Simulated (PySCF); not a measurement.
# Ra²⁺: a base run and its variants

Base input, run as `OMP_NUM_THREADS=1 python input.py` with PySCF 2.14:

```python
from pyscf import gto, dft

mol = gto.M(
    atom='Ra 0 0 0',
    basis='cc-pvdz-dk',
    charge=2,
    spin=0,
    symmetry=True,
    verbose=4,
)
mf = dft.RKS(mol, xc='bp86')
mf = mf.sfx2c1e()
mf.kernel()
mf.analyze()
print('orbital energies (hartree):', mf.mo_energy[..., max(0, mol.nelec[1]-3):mol.nelec[0]+3].round(4))
```

Base result: E(SCF) = -24991.429927 Eh, 5 cycles. 

Run time: 20 s on 1 thread of Arm Neoverse V2 (shared host), peak memory 0.19 GiB.

Each row names what differs from the base; energies in brackets are changes from the base.

| change | result | wall time (s) |
| --- | --- | --- |
| functional: bp86 → wb97xd3x [unsound on purpose] | stops with KeyError ("LibXCFunctional: name 'WB97XD3X' not found.") | 0.49 |
| spin (2S): 0 → 4; SCF type: RKS → UKS | not converged: SCF after 50 cycles | 31 |
| DIIS space: default → 12 | E(SCF) = -24991.429927 Eh (+0.0000 eV), 5 cycles | 20 |
| Cartesian functions: off → on | E(SCF) = -24991.579472 Eh (-4.0693 eV), 5 cycles | 20 |
